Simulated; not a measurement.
The numbers below are computed, except where a source is named.
A nucleus of charge 115.9 with 116 electrons, 116 electrons, occupied as [Rn] 5f14 6d10 7s2 7p4.

Code: a radial shooting solver on a logarithmic mesh with Libxc functionals. Model: scalar-relativistic Kohn-Sham, r2SCAN, spin-polarised, spherical densities, finite nucleus; open shells are filled with parallel spins first (spin-orbit coupling, left out, can overturn this in heavy ions); meta-GGA in the generalised Kohn-Sham scheme; Fermi nuclear charge, rms radius 6.12 fm (estimated from 0.836 A^(1/3) + 0.57 fm).

Energy parts (eV):
part                       energy
total                 -1402176.43
kinetic                1918423.40
electron-nucleus      -3792629.91
Hartree                 491856.26
exchange-correlation    -19826.18

Orbitals (lengths in bohr, moments of r in powers of bohr; <r^-3> diverges for s and p1/2; r(90%) holds 90 % of the orbital's charge):
orbital  occ.  eigenvalue (eV)  <r^-3>   <1/r>      <r^2>  r(90%)
1s up       1        -211682.3       -   205.9  0.0001237  0.0176
1s down     1        -211682.2       -   205.9  0.0001237  0.0176
2s up       1        -43926.28       -   48.58   0.001789  0.0612
2s down     1        -43926.27       -   48.58   0.001789  0.0612
2p up       3        -32106.52  137800   32.93   0.001948  0.0655
2p down     3        -32106.50  137800   32.93   0.001948  0.0655
3s up       1        -11903.56       -   17.10    0.01174   0.149
3s down     1        -11903.55       -   17.10    0.01174   0.149
3p up       3        -8760.871   36910   12.92    0.01459   0.168
3p down     3        -8760.862   36910   12.92    0.01459   0.168
3d up       5        -6989.265    3051   11.52    0.01258   0.160
3d down     5        -6989.256    3051   11.52    0.01258   0.160
4s up       1        -3478.735       -   7.435    0.05239   0.308
4s down     1        -3478.717       -   7.435    0.05239   0.308
4p up       3        -2462.338   10900   5.906    0.06801   0.352
4p down     3        -2462.322   10900   5.906    0.06801   0.352
4d up       5        -1786.830   854.8   5.254    0.07363   0.372
4d down     5        -1786.812   854.8   5.254    0.07363   0.372
4f up       7        -1179.371   200.0   4.874    0.06604   0.363
4f down     7        -1179.354   200.0   4.874    0.06603   0.363
5s up       1        -941.6871       -   3.517     0.2007   0.595
5s down     1        -941.6379       -   3.516     0.2007   0.595
5p up       3        -602.8323    3163   2.832     0.2736   0.697
5p down     3        -602.7961    3163   2.832     0.2736   0.697
5d up       5        -352.7341   223.4   2.429     0.3470   0.795
5d down     5        -352.6930   223.4   2.430     0.3470   0.795
6s up       1        -191.1972       -   1.642     0.7970    1.19
6s down     1        -191.0823       -   1.641     0.7976    1.19
5f up       7        -125.5224   40.35   2.016     0.4755   0.957
5f down     7        -125.4642   40.36   2.016     0.4754   0.957
6p up       3         -94.7984   695.5   1.256      1.245    1.49
6p down     3         -94.7610   694.4   1.255      1.245    1.49
6d up       5         -25.9914   32.86  0.9157      2.296    2.09
6d down     5         -25.8069   33.31  0.9221      2.246    2.06
7s up       1         -21.5439       -  0.6500      4.477    2.88
7s down     1         -20.5050       -  0.6663      4.279    2.80
7p up       3          -5.2867   65.12  0.4142      10.51    4.51
7p down     1          -3.6326   62.81  0.4038      11.56    4.80

The highest occupied level is 7p down at -3.633 eV. Spin moment in Bohr magnetons: 2. Summed over all electrons, <r^2> = 98.23 bohr^2, which gives a Langevin (diamagnetic) susceptibility term of -77.8 x 10^-6 cm^3/mol. The density falls to 0.001 e/bohr^3 at r = 4.94 bohr. The spin density at the nucleus is -249.0 e/bohr^3 (1s -6.1, 2s 3.8, 3s 3.0, 4s 1.5, 5s 2.6, 6s 5.9, 7s -259.9).

Timing: the run behind this took 0.35 s of wall time on one thread (processor not recorded).
